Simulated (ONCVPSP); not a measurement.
**Pseudopotential generation for La: ONCV, PBEsol, scalar-relativistic.**

The input file (ONCVPSP 4.0.1):

```
# ATOM AND REFERENCE CONFIGURATION
# atsym  z   nc   nv     iexc    psfile
  La 57.00    9    3  -116133      upf
#
#   n    l    f
    1    0    2.00
    2    0    2.00
    2    1    6.00
    3    0    2.00
    3    1    6.00
    3    2   10.00
    4    0    2.00
    4    1    6.00
    4    2   10.00
    5    0    2.00
    5    1    6.00
    5    2    1.00
#
# PSEUDOPOTENTIAL AND OPTIMIZATION
# lmax
    3
#
#   l,   rc,      ep,       ncon, nbas, qcut
    0    0.70    0.00    4    8    8.50
    1    2.05    0.00    3    5    4.30
    2    3.05    0.00    4    9    4.10
    3    2.55    0.23    4    9    4.10
#
# LOCAL POTENTIAL
# lloc, lpopt,  rc(5),   dvloc0
    4    5    0.55    0.00
#
# VANDERBILT-KLEINMAN-BYLANDER PROJECTORs
# l, nproj, debl
    0    2    2.00
    1    2    4.00
    2    2    0.40
    3    2    2.30
#
# MODEL CORE CHARGE
# icmod, fcfact, rcfact
    1    0.25    0.00
#
# LOG DERIVATIVE ANALYSIS
# epsh1, epsh2, depsh
   -3.00    5.00    0.02
#
# OUTPUT GRID
# rlmax, drl
    6.00    0.01
#
# TEST CONFIGURATIONS
# ncnf
    4
# nvcnf
#   n    l    f
    4
    5    0    2.00
    5    1    6.00
    5    2    1.00
    6    0    2.00
#
    4
    5    0    2.00
    5    1    6.00
    5    2    1.00
    6    0    1.00
#
    3
    5    0    2.00
    5    1    6.00
    5    2    0.00
#
    4
    5    0    2.00
    5    1    6.00
    5    2    1.00
    6    0    1.50
#
```

Command:

```bash
oncvpsp.x < La.dat > La.out
```

Resulting log (shortened: citation, most of the input echo, consistency checks and plot data are left out):

```
ONCVPSP  (Optimized Norm-Conservinng Vanderbilt PSeudopotential)
scalar-relativistic version 4.0.1

test_data: must have ncon+3 <= nbas <= ncon+5, l=   1
 for nproj=2
ERROR: test_data found   1 ERROR; stopping
```

The run stopped because the input breaks a rule of the program on the basis size: nbas must lie between ncon + 3 and ncon + 5.

The run took about 0.01 s on one core of a shared server CPU.
